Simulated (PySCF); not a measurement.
SiF₂ClBr, SMILES F[Si](F)(Cl)Br. Heavy atoms are numbered as in [F:1][Si:2]([F:3])([Cl:4])[Br:5].

Geometry optimised at PBE0-D3(BJ)/def2-SVP. This is a generated structure with no PubChem entry under its InChIKey; it may be hypothetical.

Computed with PBE/def2-TZVP in PySCF.

ESP charges are fitted to the potential on shells at 1.4 to 2.0 van der Waals radii. Atomic charges (e), one atom of each kind:

```csv
atom,IAO,meta-Löwdin,ESP fit,Mulliken,Löwdin
F1,-0.49,-0.46,-0.08,?,0.06
Si2,1.44,1.32,0.11,?,-0.73
Cl4,-0.26,-0.23,0.01,?,0.32
Br5,-0.19,-0.19,0.03,?,0.29
```

Complete the blanks. (Estimate from the structure and the level; the computed values follow.)


- F1, Mulliken: -0.23
- Si2, Mulliken: 0.72
- Cl4, Mulliken: -0.14
- Br5, Mulliken: -0.11

Computed Mayer and Wiberg (Löwdin basis) orders of the bonds:
| bond | Mayer | Wiberg |
|---|---|---|
| F1–Si2 | 1.20 | 1.77 |
| Si2–F3 | 1.20 | 1.77 |
| Si2–Cl4 | 1.27 | 1.93 |
| Si2–Br5 | 1.26 | 1.88 |
